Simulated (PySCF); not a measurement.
# Structure elucidation problem

An unknown has the formula C$_{5}$H$_{12}$OSi$_{2}$. Its calculated NMR data are:

¹H NMR (500 MHz, computed): δ 4.96 (s, 2H), 4.25 (s, 3H), 4.07 (sept, 1H), 1.38 (d, 6H).

¹³C{¹H} NMR (computed): δ 123.4 (C), 112.0 (C), 71.0 (CH), 27.8 (CH3, 2C).

[PySCF 2.14: geometry from GFN2-xTB; σ from GIAO-PBE0/pcSseg-1; non-relativistic; rapidly exchanging positions averaged; a single conformation; isolated molecule]

Scale: TMS for ¹H, ¹³C (reference shieldings calculated alike).

Question: Choose the structure that fits.
A. C=CC(=C)O[SiH2]C[SiH3]
B. C1C[C@@H]2[SiH2]O[SiH2][C@@H]2C1
C. CC#C[SiH2][SiH2]OCC
D. CC(=O)[C@@H]1C[Si@@H](C)[SiH2]1
E. CC(C)O[SiH2]C#C[SiH3]
F. C[SiH2][C@@H]1CC(=O)[C@@H]1[SiH3]

Answer: E. 

- The formula gives 2 degrees of unsaturation (no ring in the answer).
- 4 carbon signals for 5 carbons: some carbons are equivalent by symmetry or fast rotation.
- Carbon types of the structure: 2 × C, 1 × CH, 2 × CH3, leaving 5 H on heteroatoms.
- δC 123.4, 112.0: alkyne carbon.
- δC 71.0: sp3 CH bonded to O; deshielded by the electronegative neighbour.
- δC 27.8: methyl carbon; aliphatic region, no heteroatom directly attached.
- δH 4.25: hydrogen on a silicon bonded to C.
- δH 4.07: hydrogen on an sp3 CH bonded to O; its carbon carries O, hence the downfield position.

The others: CC#C[SiH2][SiH2]OCC would give 5 carbon signals, not 4; C[SiH2][C@@H]1CC(=O)[C@@H]1[SiH3] would give 5 carbon signals, not 4; CC(=O)[C@@H]1C[Si@@H](C)[SiH2]1 would give 5 carbon signals, not 4; C1C[C@@H]2[SiH2]O[SiH2][C@@H]2C1 would give 3 carbon signals, not 4; C=CC(=C)O[SiH2]C[SiH3] would give 5 carbon signals, not 4.

Shifts are as computed. Against solution values, carbons near 30 ppm lie about +3 ppm off and those near 130 ppm about +5 ppm. Of 1309 compounds with measured shifts, 239 miss one by over three times the rms of a fit or turn the order of signals round; such compounds aren't used in these exercises. Multiplicities follow the n + 1 count of equivalent neighbours, as no J values were calculated; m marks all less simple cases, F and P coupling included.

Run times: 6 timed runs behind this (PBE0/pcSseg-1 NMR shielding; inputs of 20 atoms) took 25 to 95 s of wall time each (median 65 s), on one thread of AMD EPYC 9R45 or Arm Neoverse N1 (where recorded). Some hosts were shared with other jobs.
